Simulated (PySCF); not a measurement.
phosphorus nitride (NP), SMILES N#P. Atoms are numbered in the order given.

```xyz
2

N      0.0000     0.0000    -1.0105
P      0.0000     0.0000     0.4716
```
Charge 0, spin multiplicity 1.

The structure is a stationary point at B3LYP-D3(BJ)/def2-TZVPD.

These are HF/def2-TZVPD (PySCF) values and carry that method's errors.

Mulliken values depend strongly on the basis, most of all with diffuse functions as here. ESP charges are fitted to the potential on shells at 1.4 to 2.0 van der Waals radii. Atomic charges (e):

| atom | meta-Löwdin | ESP fit | IAO | Mulliken |
|---|---|---|---|---|
| N1 | -0.48 | -0.46 | -0.57 | -0.35 |
| P2 | 0.48 | 0.46 | 0.57 | 0.35 |
